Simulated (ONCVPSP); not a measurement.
# Hardness and transferability of assorted potentials

Generated with ld1.x 7.5 (TM, RRKJ, ultrasoft, PAW), atompaw 4.2 or ONCVPSP 4.0.1. The cutoff is in Ry: for ld1.x and atompaw files where the sum of valence levels is converged to 10 mRy in a Bessel basis, for ONCV files where the hardest occupied wave has 1 mHa per electron of residual kinetic energy. The error is the largest all-electron minus pseudo excitation energy over each file’s own four to seven test configurations (ionisations up to +4, promotions, holes and added fractions of an electron), all of which were solved. The labels leave out finer settings (local radius, basis sizes, second energies), which also bear on the numbers. Spin-polarised tests are not counted. The rows are a selection from randomly drawn settings: files with unsolved tests, undetermined cutoffs or missed reference levels are left out.

A true bound ghost makes a file unfit for plane-wave use even where its test errors are small: the radial tests pick states by their node count and pass the ghost by.

| element | potential | cutoff (Ry) | largest error (meV) | bound ghosts |
| --- | --- | --- | --- | --- |
| Sr | ONCV, Wu-Cohen, scalar-relativistic, rc 2.45/2.00/2.35 (spd), local smoothed, core correction yes, reference 4s2 4p6 5s1, qcut 6/8.2/4.9, projectors 2/2/2 | 32 | -2.0 | none |
| Sb | ONCV, PBE, scalar-relativistic, rc 2.00/2.35/1.05 (spd), local smoothed, core correction yes, reference 4d10 5s2 5p3, qcut 3.2/2.9/8.4, projectors 2/2/2 | 231 | -172 | s |
| W | ONCV, PBEsol, non-relativistic, rc 1.90/1.45/2.60 (spd), local smoothed, core correction yes, reference 5s2 5p6 5d4 6s2, qcut 8.4/6/6.1, projectors 2/2/2 | 40 | +8.1 | none |
| Lr | ONCV, Wu-Cohen, scalar-relativistic, rc 2.05/2.85/3.10/0.90 (spdf), local smoothed, core correction yes, reference 5f14 6s2 6p6 7s1 7p2, qcut 6.8/5.6/2.9/12.4, projectors 2/2/3/3 | 358 | +35 | s, p, d, f |

Task: Fill in the row for Ca: ONCV, PBE, scalar-relativistic, rc 1.50/1.35/1.30 (spd), local smoothed, core correction yes, reference 3s2 3p6 4s1, qcut 7.1/5.4/8.8, projectors 2/3/2.

Result: cutoff 37 Ry, largest error -0.7 meV, bound ghosts: none.

Task: Fill in the row for Pb: ONCV, PBEsol, scalar-relativistic, rc 1.40/1.10/1.85 (spd), local smoothed, core correction yes, reference 5s2 5p6 5d10 6s2, qcut 11/7.3/6.8, projectors 2/2/2.

Result: cutoff 289 Ry, largest error -155 meV, bound ghosts: none.

Task: Fill in the row for Cs: ONCV, PBE, scalar-relativistic, rc 2.70/3.25/2.70 (spd), local d, core correction yes, reference 5s2 5p6 6s1, qcut 5.6/4.4/3.3, projectors 2/2/0.

Result: cutoff 17 Ry, largest error -20 meV, bound ghosts: none.

Cost: 7 timed runs behind this took 4.1 to 9.4 s of wall time each (median 5.8 s), on one thread (processor not recorded).
